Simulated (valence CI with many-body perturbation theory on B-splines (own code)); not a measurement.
# E1 line list for Cf17+

Calculated by configuration interaction combined with many-body perturbation theory (CI+MBPT): three valence electrons over a frozen Dirac-Fock core [Xe] 4f14 5d10, a basis of 8 s, 8 p, 9 d, 9 f, 6 g, 3 h, 2 i functions for each j, with the one-electron correlation potential Σ1, the two-electron term Σ2, the three-electron term Σ3, Breit, model QED; selected CI, second order for the rest (own B-spline code, finite nucleus).

No measured spectrum was set against this ion. As an estimate, terms of the open shell hold to a few per cent of their energy, and close levels can change places; configurations with another count of f electrons can be misplaced by thousands of cm⁻¹. Core correlation moves these levels by up to 21000 cm⁻¹, and in measured spectra 5 to 20 % of such shifts remained as error; rates that hang on mixing are uncertain with them.

Lines 101 to 150 of 222 in falling wavelength, among levels below 59.312 eV, chosen from the strongest by gf and those to the six lowest levels. Wavelengths and rates use the calculated energies, so an error of 5000 cm⁻¹ moves a line at 41.93 nm by 2.1 % and its rate by three times that or more. Electric multipoles are in the length gauge, E1 and E2 with the static RPA response of the core. Weak lines are less certain than strong ones. Lines between different terms over intervals too small for the method are left out, as are lines whose strength nearly cancels. Where a level lies close to another of its J and parity, the split of strength between their lines is uncertain. The highest levels of a list are the least certain.

Levels are named by their leading jj configuration (3d3/2^4 stands for four electrons in 3d with j = 3/2), which in mixed levels can hold well under half, so a name can repeat and another be missing. Letters in brackets count levels of one name in rising energy.

| λ vac (nm) | Upper | Lower | A (s⁻¹) | log gf | Branch % |
| --- | --- | --- | --- | --- | --- |
| 41.93 | (5f5/2 5f7/2^2) J=7/2 | (5f5/2 5f7/2 6s) J=5/2 [a] | 2.78e+08 | -1.23 | 32.6 |
| 41.85 | (5f5/2 6s 6p1/2) J=5/2 [b] | (5f5/2 6s^2) J=5/2 | 1.80e+09 | -0.55 | 92.1 |
| 41.84 | (5f5/2^2 6p1/2) J=5/2 | (5f5/2 6s 6p1/2) J=5/2 [a] | 4.85e+08 | -1.12 | 10.9 |
| 41.83 | (5f5/2 5f7/2^2) J=9/2 [a] | (5f5/2 5f7/2 6s) J=9/2 [a] | 4.66e+08 | -0.91 | 18.4 |
| 41.80 | (5f5/2 5f7/2 6p1/2) J=5/2 | (5f5/2 5f7/2 6s) J=7/2 [b] | 1.28e+09 | -0.70 | 20.2 |
| 41.79 | (5f5/2 5f7/2 6p1/2) J=7/2 [b] | (5f5/2 6s 6p1/2) J=5/2 [b] | 3.19e+08 | -1.18 | 4.9 |
| 41.79 | (5f5/2^2 5f7/2) J=9/2 | (5f5/2^2 6s) J=9/2 | 3.59e+05 | -4.03 | 0.1 |
| 41.79 | (5f5/2 5f7/2 6p1/2) J=5/2 | (5f5/2 5f7/2 6s) J=5/2 [a] | 1.45e+09 | -0.64 | 22.9 |
| 41.72 | (5f5/2^2 6p1/2) J=9/2 | (5f5/2^2 6s) J=7/2 | 3.95e+09 | 0.01 | 59.3 |
| 41.71 | (5f7/2 6s 6p1/2) J=5/2 | (5f7/2 6s^2) J=7/2 | 2.51e+09 | -0.41 | 91.8 |
| 41.66 | (5f5/2^2 5f7/2) J=3/2 [a] | (5f5/2^2 6s) J=3/2 | 1.12e+07 | -2.93 | 2.8 |
| 41.61 | (5f5/2^2 5f7/2) J=5/2 [a] | (5f5/2^2 6s) J=3/2 | 5.70e+08 | -1.05 | 38.9 |
| 41.54 | (5f5/2^2 5f7/2) J=5/2 [b] | (5f5/2 5f7/2 6s) J=7/2 [a] | 2.14e+08 | -1.48 | 20.4 |
| 41.48 | (5f5/2 5f7/2 6p1/2) J=5/2 | (5f5/2 6s 6p1/2) J=7/2 | 2.10e+08 | -1.49 | 3.3 |
| 41.45 | (5f5/2 5f7/2^2) J=1/2 | (5f5/2^2 6s) J=1/2 | 2.88e+09 | -0.83 | 82.6 |
| 41.38 | (5f7/2 6s 6p1/2) J=7/2 [a] | (5f5/2 6s^2) J=5/2 | 1.42e+08 | -1.54 | 22.7 |
| 41.36 | (5f5/2^3) J=5/2 | (5f5/2^2 6s) J=7/2 | 8.00e+06 | -2.91 | 0.4 |
| 41.35 | (5f5/2 5f7/2^2) J=5/2 | (5f5/2 6s 6p1/2) J=3/2 | 2.69e+08 | -1.38 | 17.6 |
| 41.34 | (5f5/2^2 6p1/2) J=3/2 | (5f5/2 6s 6p1/2) J=5/2 [a] | 1.04e+09 | -0.97 | 27.7 |
| 41.33 | (5f5/2 5f7/2^2) J=9/2 [a] | (5f5/2 5f7/2 6s) J=11/2 [a] | 1.43e+09 | -0.44 | 56.4 |
| 41.15 | (5f5/2 5f7/2 6p1/2) J=9/2 [a] | (5f5/2 5f7/2 6s) J=9/2 [a] | 1.39e+09 | -0.45 | 30.0 |
| 41.10 | (5f7/2 6s 6p1/2) J=7/2 [b] | (5f7/2 6s^2) J=7/2 | 3.12e+09 | -0.20 | 92.3 |
| 41.08 | (5f5/2 5f7/2 6p1/2) J=11/2 | (5f5/2 5f7/2 6s) J=9/2 [a] | 5.37e+08 | -0.79 | 10.1 |
| 40.96 | (5f5/2 5f7/2 6p1/2) J=9/2 [a] | (5f5/2 5f7/2 6s) J=7/2 [a] | 2.61e+08 | -1.18 | 5.6 |
| 40.93 | (5f5/2 5f7/2 6p1/2) J=9/2 [b] | (5f5/2 5f7/2 6s) J=7/2 [b] | 9.32e+08 | -0.63 | 16.5 |
| 40.89 | (5f5/2 5f7/2^2) J=5/2 | (5f5/2 5f7/2 6s) J=5/2 [a] | 3.19e+08 | -1.32 | 20.9 |
| 40.85 | (5f5/2 5f7/2 6p1/2) J=9/2 [b] | (5f5/2 5f7/2 6s) J=9/2 [b] | 1.37e+09 | -0.47 | 24.3 |
| 40.82 | (5f5/2 5f7/2 6s) J=3/2 [a] | (5f5/2 6s^2) J=5/2 | 9.14e+07 | -2.04 | 89.7 |
| 40.82 | (5f5/2^2 5f7/2) J=7/2 [a] | (5f5/2^2 6s) J=9/2 | 1.83e+07 | -2.44 | 2.6 |
| 40.81 | (5f5/2 5f7/2 6s) J=5/2 [b] | (5f5/2 6s^2) J=5/2 | 6.51e+07 | -2.01 | 88.4 |
| 40.78 | (5f5/2^2 5f7/2) J=9/2 | (5f5/2^2 6s) J=7/2 | 1.99e+04 | -5.30 | 0.0 |
| 40.71 | (5f5/2 5f7/2 6p1/2) J=7/2 [a] | (5f5/2 5f7/2 6s) J=9/2 [a] | 2.12e+09 | -0.38 | 32.5 |
| 40.70 | (5f5/2^2 6p1/2) J=5/2 | (5f5/2^2 6s) J=5/2 | 8.61e+08 | -0.89 | 19.3 |
| 40.70 | (5f7/2^2 6s) J=5/2 | (5f7/2 6s^2) J=7/2 | 1.37e+08 | -1.69 | 51.2 |
| 40.67 | (5f5/2 5f7/2 6p1/2) J=7/2 [b] | (5f5/2 5f7/2 6s) J=7/2 [b] | 1.37e+09 | -0.57 | 20.8 |
| 40.66 | (5f5/2 5f7/2 6p1/2) J=9/2 [a] | (5f5/2 5f7/2 6s) J=11/2 [a] | 1.78e+09 | -0.35 | 38.4 |
| 40.66 | (5f5/2 5f7/2 6p1/2) J=7/2 [b] | (5f5/2 5f7/2 6s) J=5/2 [a] | 1.20e+09 | -0.62 | 18.3 |
| 40.60 | (5f5/2 5f7/2 6p1/2) J=11/2 | (5f5/2 5f7/2 6s) J=11/2 [a] | 2.22e+09 | -0.18 | 41.7 |
| 40.59 | (5f5/2 5f7/2 6p1/2) J=7/2 [b] | (5f5/2 5f7/2 6s) J=9/2 [b] | 4.56e+08 | -1.05 | 6.9 |
| 40.53 | (5f5/2 5f7/2 6p1/2) J=7/2 [a] | (5f5/2 5f7/2 6s) J=7/2 [a] | 1.61e+09 | -0.50 | 24.6 |
| 40.52 | (5f5/2^2 6p1/2) J=7/2 | (5f5/2^2 6s) J=9/2 | 4.50e+09 | -0.05 | 60.0 |
| 40.49 | (5f5/2 5f7/2^2) J=9/2 [b] | (5f5/2 5f7/2 6s) J=9/2 [a] | 3.79e+08 | -1.03 | 38.5 |
| 40.49 | (6s 6p1/2^2) J=1/2 | (6s^2 6p1/2) J=1/2 | 2.89e+09 | -0.85 | 100.0 |
| 40.37 | (5f5/2 5f7/2 6p1/2) J=7/2 [b] | (5f5/2 6s 6p1/2) J=7/2 | 3.19e+08 | -1.21 | 4.9 |
| 40.31 | (5f5/2^2 6p1/2) J=5/2 | (5f5/2^2 6s) J=3/2 | 2.50e+09 | -0.44 | 56.1 |
| 40.31 | (5f5/2 5f7/2^2) J=9/2 [b] | (5f5/2 5f7/2 6s) J=7/2 [a] | 1.72e+08 | -1.38 | 17.4 |
| 40.26 | (5f5/2^2 5f7/2) J=5/2 [a] | (5f5/2^2 6s) J=7/2 | 8.40e+06 | -2.91 | 0.6 |
| 40.23 | (5f5/2 5f7/2^2) J=7/2 | (5f5/2 5f7/2 6s) J=7/2 [a] | 1.39e+08 | -1.57 | 16.4 |
| 40.22 | (5f5/2^2 6p1/2) J=3/2 | (5f5/2^2 6s) J=5/2 | 1.52e+09 | -0.83 | 40.5 |
| 40.09 | (5f5/2 5f7/2 6p1/2) J=5/2 | (5f5/2 5f7/2 6s) J=7/2 [a] | 2.34e+09 | -0.47 | 36.9 |

Task: How does gf follow from A for the line at 40.59 nm?

Result: gf = 1.4992 × (2J+1)_upper × A / σ², with σ = 246392 cm⁻¹ and 2J+1 = 8: gf = 0.0900.

Run time: the calculation behind this took 6.9 min of wall time on one thread of Intel Xeon Platinum 8259CL (Skylake/Cascade Lake). The host was shared, so the time is rough.
